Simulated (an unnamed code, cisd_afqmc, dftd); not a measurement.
Barrier from SiNH3 (SMILES [SiH2]=N) to the saddle point below; geometries are wB97X-D3(BJ)/def2-SVP stationary points, and the saddle point found need not be the lowest.
```xyz
5

N      0.2788     0.6347     0.9148
Si     0.0543    -0.2169    -0.4437
H     -0.5006     0.6222     1.5753
H     -1.5067    -0.9308    -0.3791
H     -0.7038    -1.0974    -1.3874
```

Quantity: barrier height (electronic, no zero-point energy), in kcal/mol. Radicals and triplets start from unrestricted determinants; spin-orbit coupling is neglected. Cores are frozen in correlated methods. Rows without X2C or -DK are non-relativistic. The Monte Carlo rows (phaseless AFQMC, CISD trial, step 0.005/hartree) carry one-sigma bars that omit the constraint's bias. Outlying blocks are dropped, and bars are widened where a walk drifts. Over all cases where full CI ran beside it in this data, AFQMC minus full CI had a median of +0.1 mEh and passed +0.4 mEh in a tenth of the cases. CBS(X,Y): correlation extrapolated as X^-3, Hartree-Fock from the larger set. A bracket is a step between two methods taken in the basis named. Functionals run without relativity, which enters their misses. Double hybrids freeze cores in their MP2 part. 'core' is core correlation in cc-pwCVTZ (1s frozen past Ne), 'X2C' scalar relativity in cc-pVTZ-DK, both at CCSD(T). The T1 diagnostic of H3NSi (saddle point or complex, singlet) reaches 0.031 in the sets run. The restricted determinant of H3NSi (N=[SiH2], singlet) is unstable towards broken spin symmetry in at least one set run. The restricted determinant of H3NSi (saddle point or complex, singlet) is unstable towards broken spin symmetry in at least one set run.

| level | program | barrier height (kcal/mol) |
|---|---|---|
| HF/cc-pV(5+d)Z | unnamed code | 96.0 |
| r2SCAN/def2-TZVPD | unnamed code | 73.6 |
| B3LYP-D4/def2-TZVPD | unnamed code + dftd4 | 76.2 |
| r2SCANh-D4/def2-TZVPD | unnamed code + dftd4 | 75.6 |
| wB97X-V/def2-TZVPD | unnamed code | 81.8 |
| B2PLYP/def2-TZVPD | unnamed code | 78.4 |
| B2GP-PLYP-D4/def2-TZVPD | unnamed code + dftd4 | 80.4 |
| MP2/cc-pV(Q+d)Z | unnamed code | 81.4 |
| CCSD/cc-pV(T+d)Z | unnamed code | 80.1 |
| CCSD/cc-pV(5+d)Z | unnamed code | 80.8 |
| CCSD(T)/CBS(cc-pV(T+d)Z,cc-pV(Q+d)Z) + core + X2C | unnamed code | 77.0 |
| AFQMC/CISD/cc-pV(D+d)Z | cisd_afqmc | 76.3 ± 0.3 |
| AFQMC/CISD/cc-pV(T+d)Z | cisd_afqmc | 76.5 ± 0.4 |
| CCSD(T)/CBS(cc-pV(T+d)Z,cc-pV(Q+d)Z) + [AFQMC/CISD - CCSD(T)]/cc-pV(T+d)Z | unnamed code + cisd_afqmc | 77.0 ± 0.4 |
| CCSD(T)/CBS(cc-pV(T+d)Z,cc-pV(Q+d)Z) + [AFQMC/CISD - CCSD(T)]/cc-pV(T+d)Z + core + X2C | unnamed code + cisd_afqmc | 76.6 ± 0.4 |

The unnamed code is a first-principles code.
